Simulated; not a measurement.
Li II, configuration [He] (the NIST ground configuration). Method: non-relativistic Kohn-Sham, r2SCAN, spin-polarised, spherical densities, point nucleus; meta-GGA in the generalised Kohn-Sham scheme; computed with a radial shooting solver on a logarithmic mesh with Libxc functionals.

Normalised radial functions P(r) = r R(r), r in bohr:

```
   r/bohr * 1s (the largest magnitude, 1.18, reaches the edge; | marks zero)
  0.02691 |          *
  0.03133 |           *
  0.03677 |             *
   0.0428 |               *
  0.05023 |                  *
  0.05848 |                    *
  0.06862 |                       *
  0.07989 |                          *
  0.09375 |                              *
   0.1091 |                                 *
   0.1281 |                                     *
   0.1491 |                                         *
    0.175 |                                            *
   0.2037 |                                               *
    0.239 |                                                  *
   0.2783 |                                                     *
   0.3266 |                                                      *
   0.3802 |                                                      *
   0.4461 |                                                     *
   0.5236 |                                                  *
   0.6095 |                                               *
   0.7153 |                                         *
   0.8327 |                                   *
   0.9771 |                             *
    1.138 |                      *
    1.335 |                *
    1.554 |          *
    1.824 |      *
    2.123 |   *
```

1s: eigenvalue -61.919 eV, 0 radial nodes, <r> = 0.575 bohr, 90 % of the charge inside 1.04 bohr.

Cost: the calculation behind this took 0.02 s of wall time on one thread (processor not recorded).
